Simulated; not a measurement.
Er II, 67 electrons, occupied as [Kr] 4d10 4f12 5s1 5p6 6s1 5f1 (not the ground configuration). All-electron calculation, Dirac Kohn-Sham, OLYP, spin-unpolarised, spherical densities, point nucleus; open shells are shared between the two j in proportion to 2j + 1. Program: a radial shooting solver on a logarithmic mesh with Libxc functionals.

Normalised radial functions P(r) = r R(r) (large component), r in bohr:

r	5p1/2	5p3/2
0.004642	0.0256	0.0128
0.005491	0.0321	0.0172
0.006496	0.0401	0.0231
0.007684	0.0501	0.0306
0.00909	0.0625	0.0404
0.01067	0.0768	0.0521
0.01262	0.0946	0.0673
0.01493	0.1154	0.0858
0.01766	0.1390	0.1077
0.02089	0.1644	0.1325
0.02471	0.1901	0.1592
0.02923	0.2133	0.1857
0.03458	0.2299	0.2085
0.0409	0.2347	0.2227
0.04838	0.2212	0.2221
0.05724	0.1832	0.1999
0.06717	0.1204	0.1533
0.07945	0.0268	0.0752
0.09399	-0.0876	-0.0288
0.1112	-0.2053	-0.1455
0.1315	-0.2991	-0.2513
0.1556	-0.3367	-0.3148
0.184	-0.2904	-0.3050
0.2177	-0.1506	-0.2039
0.2575	0.0617	-0.0203
0.3047	0.2914	0.2029
0.3575	0.4554	0.3882
0.4229	0.4993	0.4810
0.5003	0.3741	0.4192
0.5918	0.0970	0.2005
0.7001	-0.2635	-0.1249
0.8281	-0.6140	-0.4739
0.9796	-0.8704	-0.7610
1.159	-0.9833	-0.9253
1.371	-0.9468	-0.9443
1.622	-0.7943	-0.8356
1.918	-0.5833	-0.6474
2.251	-0.3838	-0.4497
2.663	-0.2160	-0.2693
3.15	-0.1042	-0.1394
3.726	-0.0422	-0.0611
4.408	-0.0139	-0.0221
5.214	-0.0036	-0.0063
6.168	-0.0007	-0.0014
7.297	-0.0001	-0.0002
8.632	0.0000	0.0000
10.21	0.0000	0.0000
11.98	0.0000	0.0000
14.17	0.0000	0.0000
16.77	0.0000	0.0000
19.83	0.0000	0.0000
23.46	0.0000	0.0000
27.76	0.0000	0.0000

5p1/2: eigenvalue -46.710 eV, 3 radial nodes at r = 0.0828, 0.246, 0.620 bohr, <r> = 1.38 bohr, 90 % of the charge inside 2.01 bohr. 5p3/2: eigenvalue -40.956 eV, 3 radial nodes at r = 0.0900, 0.262, 0.659 bohr, <r> = 1.48 bohr, 90 % of the charge inside 2.16 bohr.

Time and hardware: the calculation behind this took 0.26 s of wall time on one thread (processor not recorded).
